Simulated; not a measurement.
Input:

Input:
```yaml
crystal:
  periodic: [false, false, false]
  atoms:
    - {symbol: K, position_ang: [-0.00000000, -0.00000000, -1.34814124]}
    - {symbol: Cl, position_ang: [0.00000000, 0.00000000, 1.50674609]}
basis:
  gaussian:
    orbitals: def2-TZVPD
hamiltonian:
  xc: {name: PBE0}
total_charge: -1
magnetization: {spin_polarized: true, initial_magnetization: 1}
output: {forces: true}
```

### Question
Which total energy does the run end on?

### Answer
-1059.91664 Eh (PBE0/def2-TZVPD). The basis has 82 functions.
